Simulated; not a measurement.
Q: These are the eigenvalues of the occupied orbitals of an atom or ion with whole-number occupations (eV). Calculated with a radial shooting solver on a logarithmic mesh with Libxc functionals: Dirac Kohn-Sham, LDA (Slater exchange, Perdew-Wang correlation), spin-unpolarised, spherical densities, point nucleus.

1s1/2: -208043.4
2s1/2: -42885.38
2p1/2: -41535.31
2p3/2: -28790.58
3s1/2: -11554.32
3p1/2: -10966.47
3p3/2: -7866.241
3d3/2: -7069.373
3d5/2: -6564.146
4s1/2: -3347.578
4p1/2: -3072.194
4p3/2: -2180.539
4d3/2: -1790.797
4d5/2: -1652.875
4f5/2: -1142.085
4f7/2: -1101.133
5s1/2: -896.7835
5p1/2: -774.9032
5p3/2: -513.4186
5d3/2: -347.4730
5d5/2: -311.6533
6s1/2: -177.3832
6p1/2: -132.4618
5f5/2: -114.1036
5f7/2: -106.1645
6p3/2: -74.1203
6d3/2: -24.3082
6d5/2: -19.3551
7s1/2: -18.6922
7p1/2: -8.7928
7p3/2: -3.5030

Which element is it, and in what charge state? The configuration may be excited. Open shells, if any, are shared by 2j + 1.

A: Z = 115, moscovium, charge 0: Mc in [Rn] 5f14 6d10 7s2 7p3. The list shows which subshells hold electrons but not how many an open one holds; the 1s level, -7645.5 hartree, gives Z - s = 123.7 by -(Z - s)^2/2, which with screening and relativity narrows Z to a few neighbours, and the depths of the outer levels then fix element, charge and occupations together.

Cost: the run behind this needed 0.29 s (wall time) on one thread (processor not recorded).
